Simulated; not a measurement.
C2H5NSi can be A, `[SiH3]C1=NC1`, or B, `N#CC[SiH3]`.

Computed with an electronic-structure code on PBE0-D4/def2-TZVP structures; ΔE is electronic, products minus reactants. CCSD(T)/CBS adds triple-zeta CCSD(T) − MP2 to the extrapolated MP2 energy (def2 sets, frozen cores). Functionals use def2-TZVPP. B3LYP here is the variant with VWN-RPA as its local correlation; programs differ in this.

A:

Z-matrix (Å, degrees):
```
Si
C 1 1.859
H 1 1.483 2 107.7
H 1 1.483 2 107.7 3 118.2
H 1 1.482 2 109.7 3 -120.9
N 2 1.256 1 141.4 3 121.1
C 2 1.461 1 151.9 3 -59.0
H 7 1.086 2 120.2 1 79.0
H 7 1.086 2 120.2 1 -78.9
```

B:

```xyz
9

N     1.4185   -1.5249    1.7411
C     0.6957   -0.7327    1.3242
C    -0.1989    0.2461    0.7531
Si   -0.1944    0.1796   -1.1464
H     0.0978    1.2474    1.0780
H    -1.2153    0.0695    1.1162
H    -1.1383    1.2166   -1.6340
H     1.1733    0.4615   -1.6423
H    -0.6383   -1.1630   -1.5898
```

Question: Which is lower in electronic energy at CCSD(T)/CBS, and by how much? (Estimate.)

Answer: the program gave: B, by 175.7 kJ/mol.

Question: Give E(B) − E(A) in kJ/mol with MP2/def2-TZVPP, PBE-D4, B3LYP-D4, HF/def2-TZVPP, LDA (SPW92), CCSD/def2-TZVPP, CCSD(T)/def2-TZVPP. (Best estimate.)

Answer: The calculation gave: MP2/def2-TZVPP -182.7, PBE-D4 -156.2, B3LYP-D4 -175.9, HF/def2-TZVPP -201.9, LDA (SPW92) -148.5, CCSD/def2-TZVPP -183.1, CCSD(T)/def2-TZVPP -179.1. None reverses the order clearly.

Question: Does the order hold for the free energy at 298.15 K (harmonic terms from PBE0-D4)? (Estimate.)

Answer: The calculation gave: Yes: G(B) − G(A) = -176.2 kJ/mol.

Largest T1 diagnostic: 0.013.

In def2-TZVPP, CCSD(T) changes the Hartree–Fock value by +22.8 kJ/mol (the triples alone add +4.0 kJ/mol) and MP2 changes it by +19.3 kJ/mol. From BLYP to BHLYP (50 % exact exchange), in def2-TZVPP and without D4, E(B) − E(A) moves by −9.9 kJ/mol.

Wall times of runs on species here (9 atoms): PBE-D4/def2-TZVPP single point (2 runs), 1.5 to 2.4 s each; PBE0-D4/def2-TZVPP single point (2 runs), 1.7 to 2.4 s each; B3LYP-D4/def2-TZVPP single point (2 runs), 2.6 to 3.5 s each; PBE0-D4/def2-TZVP relaxation (2 runs), 11 to 23 s each; CCSD(T)/def2-TZVPP single point (2 runs), 21 to 44 s each; PBE0-D4/def2-TZVP vibrational analysis (2 runs), 68 to 93 s each. They ran on 2 threads of AMD EPYC 7B13 or Intel Xeon 6975P-C. The hosts were shared, so the times are rough. The program was a development build.
